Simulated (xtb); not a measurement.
xtb input (GFN1-xTB):

```bash
xtb mol.xyz --gfn 1 --sp --chrg 0 --uhf 2
```
mol.xyz:
```
2

Sn    -0.00000000    -0.00000000    -0.28454779
O      0.00000000     0.00000000     1.77842369
```

Output:

```
-----------------------------------------------------------
     |                   =====================                   |
     |                           x T B                           |
     |                   =====================                   |
     |                         S. Grimme                         |
     |          Mulliken Center for Theoretical Chemistry        |
     |                    University of Bonn                     |
      -----------------------------------------------------------

   xtb is free software: you can redistribute it and/or modify it under
   the terms of the GNU Lesser General Public License as published by
   the Free Software Foundation, either version 3 of the License, or
   (at your option) any later version.

   xtb is distributed in the hope that it will be useful,
   but WITHOUT ANY WARRANTY; without even the implied warranty of
   MERCHANTABILITY or FITNESS FOR A PARTICULAR PURPOSE.  See the
   GNU Lesser General Public License for more details.

   Cite this work as:
   * C. Bannwarth, E. Caldeweyher, S. Ehlert, A. Hansen, P. Pracht,
     J. Seibert, S. Spicher, S. Grimme, WIREs Comput. Mol. Sci., 2020, 11,
     e01493. DOI: 10.1002/wcms.1493

   for GFN2-xTB:
   * C. Bannwarth, S. Ehlert and S. Grimme., J. Chem. Theory Comput., 2019,
     15, 1652-1671. DOI: 10.1021/acs.jctc.8b01176
   for GFN1-xTB:
   * S. Grimme, C. Bannwarth, P. Shushkov, J. Chem. Theory Comput., 2017,
     13, 1989-2009. DOI: 10.1021/acs.jctc.7b00118
   for GFN0-xTB:
   * P. Pracht, E. Caldeweyher, S. Ehlert, S. Grimme, ChemRxiv, 2019, preprint.
     DOI: 10.26434/chemrxiv.8326202.v1
   for GFN-FF:
   * S. Spicher and S. Grimme, Angew. Chem. Int. Ed., 2020, 59, 15665-15673.
     DOI: 10.1002/anie.202004239

   for ALPB and GBSA implicit solvation:
   * S. Ehlert, M. Stahn, S. Spicher, S. Grimme, J. Chem. Theory Comput.,
     2021, 17, 4250-4261. DOI: 10.1021/acs.jctc.1c00471

   for ddCOSMO and CPCM-X implicit solvation:
   * M. Stahn, S. Ehlert, S. Grimme, J. Phys. Chem. A,
     2023, XX, XXXX-XXXX. DOI: 10.1021/acs.jpca.3c04382

   for DFT-D4:
   * E. Caldeweyher, C. Bannwarth and S. Grimme, J. Chem. Phys., 2017,
     147, 034112. DOI: 10.1063/1.4993215
   * E. Caldeweyher, S. Ehlert, A. Hansen, H. Neugebauer, S. Spicher,
     C. Bannwarth and S. Grimme, J. Chem. Phys., 2019, 150, 154122.
     DOI: 10.1063/1.5090222
   * E. Caldeweyher, J.-M. Mewes, S. Ehlert and S. Grimme, Phys. Chem. Chem. Phys.
     2020, 22, 8499-8512. DOI: 10.1039/D0CP00502A

   for sTDA-xTB:
   * S. Grimme and C. Bannwarth, J. Chem. Phys., 2016, 145, 054103.
     DOI: 10.1063/1.4959605

   in the mass-spec context:
   * V. Asgeirsson, C. Bauer and S. Grimme, Chem. Sci., 2017, 8, 4879.
     DOI: 10.1039/c7sc00601b
   * J. Koopman and S. Grimme, ACS Omega 2019, 4, 12, 15120-15133.
     DOI: 10.1021/acsomega.9b02011

   for metadynamics refer to:
   * S. Grimme, J. Chem. Theory Comput., 2019, 155, 2847-2862
     DOI: 10.1021/acs.jctc.9b00143

   for SPH calculations refer to:
   * S. Spicher and S. Grimme, J. Chem. Theory Comput., 2021, 17, 1701-1714
     DOI: 10.1021/acs.jctc.0c01306

   for ONIOM refer to:
   * C. Plett, A. Katbashev, S. Ehlert, S. Grimme, M. Bursch,
     Phys. Chem. Chem. Phys., 2023, 25, 17860-17868. DOI: 10.1039/D3CP02178E

   for DIPRO refer to:
   * J. Kohn, N. Gildemeister, S. Grimme, D. Fazzi, A. Hansen,
     J. Chem. Phys., 2023, just accepted.

   for PTB refer to:
   * S. Grimme, M. Mueller, A. Hansen, J. Chem. Phys., 2023, 158, 124111.
     DOI: 10.1063/5.0137838

   with help from (in alphabetical order)
   P. Atkinson, C. Bannwarth, F. Bohle, G. Brandenburg, E. Caldeweyher
   M. Checinski, S. Dohm, S. Ehlert, S. Ehrlich, I. Gerasimov, C. Hölzer
   A. Katbashev, J. Kohn, J. Koopman, C. Lavigne, S. Lehtola, F. März, M. Müller,
   F. Musil, H. Neugebauer, J. Pisarek, C. Plett, P. Pracht, F. Pultar,
   J. Seibert, P. Shushkov, S. Spicher, M. Stahn, M. Steiner, T. Strunk,
   J. Stückrath, T. Rose, and J. Unsleber

   ID    Z sym.   atoms
    1   50 Sn     1
    2    8 O      2

           -------------------------------------------------
          |                Calculation Setup                |
           -------------------------------------------------

           -------------------------------------------------
          |                 G F N 1 - x T B                 |
           -------------------------------------------------

        Reference                      10.1021/acs.jctc.7b00118
      * Hamiltonian:
        H0-scaling (s, p, d)           1.850000    2.250000    2.000000
        zeta-weighting                 0.000000
      * Dispersion:
        s8                             2.400000
        a1                             0.630000
        a2                             5.000000
        s9                             0.000000
      * Repulsion:
        kExp                           1.500000
        rExp                           1.000000
      * Coulomb:
        alpha                          2.000000
        third order                    atomic
        anisotropic                    false
      * Halogen bond correction:
        rad-scale                      1.300000
        damping                        0.440000

          ...................................................
          :                      SETUP                      :
          :.................................................:
          :  # basis functions                  14          :
          :  # atomic orbitals                  13          :
          :  # shells                            5          :
          :  # electrons                        10          :
          :  # halogen bonds                     0          :
          :  max. iterations                   250          :
          :  Hamiltonian                  GFN1-xTB          :
          :  restarted?                      false          :
          :  GBSA solvation                  false          :
          :  PC potential                    false          :
          :  electronic temp.          300.0000000     K    :
          :  accuracy                    1.0000000          :
          :  -> integral cutoff          0.2500000E+02      :
          :  -> integral neglect         0.1000000E-07      :
          :  -> SCF convergence          0.1000000E-05 Eh   :
          :  -> wf. convergence          0.2000000E-04 e    :
          :  Broyden damping             0.4000000          :
          :  net charge                          0          :
          :  unpaired electrons                  2          :
          ...................................................

 iter      E             dE          RMSdq      gap      omega  full diag
   1     -6.9674075 -0.696741E+01  0.400E+00    0.00       0.0  T
   2     -6.9799424 -0.125349E-01  0.318E+00    0.00       1.0  T
   3     -6.9803734 -0.430974E-03  0.157E+00    0.00       1.0  T
   4     -6.9803910 -0.175907E-04  0.586E-02    0.00       1.2  T
   5     -6.9803964 -0.540245E-05  0.118E-02    0.00       6.0  T
   6     -6.9803964 -0.328815E-07  0.402E-03    0.00      17.6  T
   7     -6.9803965 -0.278250E-07  0.230E-05    0.00    3070.5  T
   8     -6.9803965 -0.879297E-12  0.530E-07    0.00  100000.0  T

   *** convergence criteria satisfied after 8 iterations ***

         #    Occupation            Energy/Eh            Energy/eV
      -------------------------------------------------------------
         1        2.0000           -0.9418070             -25.6279
         2        2.0000           -0.7065012             -19.2249
         3        1.9636           -0.5043668             -13.7245
         4        1.9636           -0.5043668             -13.7245
         5        1.0727           -0.4988343             -13.5740
         6        0.5000           -0.2938893              -7.9971 (HOMO)
         7        0.5000           -0.2938893              -7.9971 (LUMO)
         8                         -0.2119683              -5.7680
         9                         -0.1078409              -2.9345
        10                         -0.1078409              -2.9345
        11                         -0.0525039              -1.4287
       ...                                ...                  ...
        13                          0.2900937               7.8939
      -------------------------------------------------------------
                  HL-Gap            0.0000000 Eh            0.0000 eV
             Fermi-level           -0.3975712 Eh          -10.8185 eV

 transition dipole moment (au) for excitation:           5           6
     X       Y       Z
  -0.0241  -0.2545  -0.0000  total (au/Debye):    0.256   0.650
 dE (eV)             :    5.577
 oscillator strength :  0.12623E-01

 SCC (total)                   0 d,  0 h,  0 min,  0.004 sec
 SCC setup                      ...        0 min,  0.000 sec (  2.876%)
 Dispersion                     ...        0 min,  0.000 sec (  1.097%)
 classical contributions        ...        0 min,  0.000 sec (  0.607%)
 integral evaluation            ...        0 min,  0.001 sec ( 19.843%)
 iterations                     ...        0 min,  0.001 sec ( 32.094%)
 molecular gradient             ...        0 min,  0.001 sec ( 14.805%)
 printout                       ...        0 min,  0.001 sec ( 28.269%)

         :::::::::::::::::::::::::::::::::::::::::::::::::::::
         ::                     SUMMARY                     ::
         :::::::::::::::::::::::::::::::::::::::::::::::::::::
         :: total energy              -6.979360023481 Eh    ::
         :: gradient norm              0.038461834212 Eh/a0 ::
         :: HOMO-LUMO gap              0.000000000000 eV    ::
         ::.................................................::
         :: SCC energy                -6.980396457617 Eh    ::
         :: -> electrostatic           0.039486579247 Eh    ::
         :: repulsion energy           0.001280085912 Eh    ::
         :: dispersion energy         -0.000243651775 Eh    ::
         :: halogen bond corr.         0.000000000000 Eh    ::
         :: add. restraining           0.000000000000 Eh    ::
         :: total charge               0.000000000000 e     ::
         :::::::::::::::::::::::::::::::::::::::::::::::::::::

           -------------------------------------------------
          |                Property Printout                |
           -------------------------------------------------

    * Orbital Energies and Occupations

         #    Occupation            Energy/Eh            Energy/eV
      -------------------------------------------------------------
         1        2.0000           -0.9418070             -25.6279
         2        2.0000           -0.7065012             -19.2249
         3        1.9636           -0.5043668             -13.7245
         4        1.9636           -0.5043668             -13.7245
         5        1.0727           -0.4988343             -13.5740
         6        0.5000           -0.2938893              -7.9971 (HOMO)
         7        0.5000           -0.2938893              -7.9971 (LUMO)
         8                         -0.2119683              -5.7680
         9                         -0.1078409              -2.9345
        10                         -0.1078409              -2.9345
        11                         -0.0525039              -1.4287
        12                         -0.0525039              -1.4287
        13                          0.2900937               7.8939
      -------------------------------------------------------------
                  HL-Gap            0.0000000 Eh            0.0000 eV
             Fermi-level           -0.3975712 Eh          -10.8185 eV

  Mulliken/CM5 charges         n(s)   n(p)   n(d)
     1Sn    0.41581  0.45445   1.977  1.384  0.224
Note: The following floating-point exceptions are signalling: IEEE_DENORMAL
normal termination of xtb
     2O    -0.41581 -0.45445   1.851  4.565  0.000

Wiberg/Mayer (AO) data.
largest (>0.10) Wiberg bond orders for each atom

 ---------------------------------------------------------------------------
     #   Z sym  total        # sym  WBO       # sym  WBO       # sym  WBO
 ---------------------------------------------------------------------------
     1  50 Sn   1.020 --     2 O    1.020
     2   8 O    1.020 --     1 Sn   1.020
 ---------------------------------------------------------------------------

Topologies differ in total number of bonds
Writing topology from bond orders to xtbtopo.mol

 dipole moment from electron density (au)
     X       Y       Z
   0.0000   0.0000  -2.1963  total (Debye):    5.582

           -------------------------------------------------
          | TOTAL ENERGY               -6.979360023481 Eh   |
          | GRADIENT NORM               0.038461834212 Eh/α |
          | HOMO-LUMO GAP               0.000000000000 eV   |
           -------------------------------------------------

------------------------------------------------------------------------
------------------------------------------------------------------------
 total:
 SCF:
```
